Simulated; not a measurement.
Fl I, 114 electrons, occupied as [Rn] 5f14 6d10 7s2 7p2 (a chosen configuration; the ground configuration is not known).

All-electron calculation, scalar-relativistic Kohn-Sham, r2SCAN, spin-polarised, spherical densities, finite nucleus; open shells are filled with parallel spins first (spin-orbit coupling, left out, can overturn this in heavy ions); meta-GGA in the generalised Kohn-Sham scheme; Fermi nuclear charge, rms radius 6.1 fm (estimated from 0.836 A^(1/3) + 0.57 fm). Program: a radial shooting solver on a logarithmic mesh with Libxc functionals.

Energy parts (Ry):
total: -98474.6266
kinetic: 132489.0054
electron-nucleus: -264364.1353
Hartree: 34811.7250
exchange-correlation: -1411.2217

Orbitals (lengths in bohr, moments of r in powers of bohr):
orbital	occ.	eigenvalue (Ry)	<r>
1s up	1	-14848.68	0.009467
1s down	1	-14848.68	0.009467
2s up	1	-3053.928	0.03978
2s down	1	-3053.928	0.03978
2p up	3	-2263.198	0.04059
2p down	3	-2263.198	0.04059
3s up	1	-823.7975	0.1041
3s down	1	-823.7971	0.1041
3p up	3	-613.0194	0.1145
3p down	3	-613.0190	0.1145
3d up	5	-489.5913	0.1060
3d down	5	-489.5910	0.1060
4s up	1	-238.3028	0.2221
4s down	1	-238.3021	0.2221
4p up	3	-170.0674	0.2507
4p down	3	-170.0668	0.2507
4d up	5	-122.9567	0.2593
4d down	5	-122.9561	0.2593
4f up	7	-79.95082	0.2458
4f down	7	-79.95020	0.2458
5s up	1	-63.10304	0.4385
5s down	1	-63.10111	0.4385
5p up	3	-40.46523	0.5088
5p down	3	-40.46388	0.5088
5d up	5	-23.15303	0.5720
5d down	5	-23.15142	0.5719
5f up	7	-7.33601	0.6724
5f down	7	-7.33359	0.6724
6s up	1	-12.08577	0.8859
6s down	1	-12.08071	0.8862
6p up	3	-5.81804	1.109
6p down	3	-5.81797	1.109
6d up	5	-1.29803	1.554
6d down	5	-1.28476	1.532
7s up	1	-1.19938	2.205
7s down	1	-1.12697	2.130
7p up	2	-0.28364	3.502

The highest occupied level is 7p up at -3.859 eV. Summed over all electrons, <r^2> = 92.02 bohr^2, which gives a Langevin (diamagnetic) susceptibility term of -72.9 x 10^-6 cm^3/mol. The spin density at the nucleus is -240.0 e/bohr^3 (1s -4.0, 2s 2.5, 3s 1.5, 4s 0.5, 5s 1.7, 6s 6.5, 7s -248.8). Spin moment in Bohr magnetons: 2. The electron density at the nucleus is 4.886e+07 e/bohr^3 (large components only).

Timing: the calculation behind this took 0.38 s on one thread (processor not recorded).
